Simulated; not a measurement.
All-electron atom: Mg+ in [Ne] 3s1.

Method: non-relativistic Kohn-Sham, PBE, spin-polarised, spherical densities, point nucleus; open shells are filled with parallel spins first; computed with a radial shooting solver on a logarithmic mesh with Libxc functionals.

Energy parts (eV):
total: -5433.444
kinetic: 5424.133
electron-nucleus: -12923.935
Hartree: 2505.316
exchange-correlation: -438.958

Orbitals (lengths in bohr, moments of r in powers of bohr; <r^-3> diverges for s and p1/2):
orbital,occ.,eigenvalue (eV),<r^2>,<r^-3>,<r^4>
1s up,1,-1266.334,0.02309,-,0.001384
1s down,1,-1266.262,0.02309,-,0.001384
2s up,1,-88.5997,0.5879,-,0.6625
2s down,1,-88.4431,0.5860,-,0.6561
2p up,3,-55.7012,0.6100,25.43,0.8856
2p down,3,-55.5315,0.6050,25.51,0.8638
3s up,1,-11.8992,8.849,-,128.0

The highest occupied level is 3s up at -11.899 eV. Virial ratio -V/T = 2.00172. The spin density at the nucleus is 2.192 e/bohr^3 (1s 0.041, 2s -0.044, 3s 2.195), a Fermi contact field of 115 T. The density falls to 0.001 e/bohr^3 at r = 3.79 bohr. Spin moment in Bohr magnetons: 1. The electron density at the nucleus is 1096 e/bohr^3. Summed over all electrons, <r^2> = 13.71 bohr^2, which gives a Langevin (diamagnetic) susceptibility term of -10.9 x 10^-6 cm^3/mol.

Timing: the calculation behind this took 0.11 s of wall time on one thread (processor not recorded).
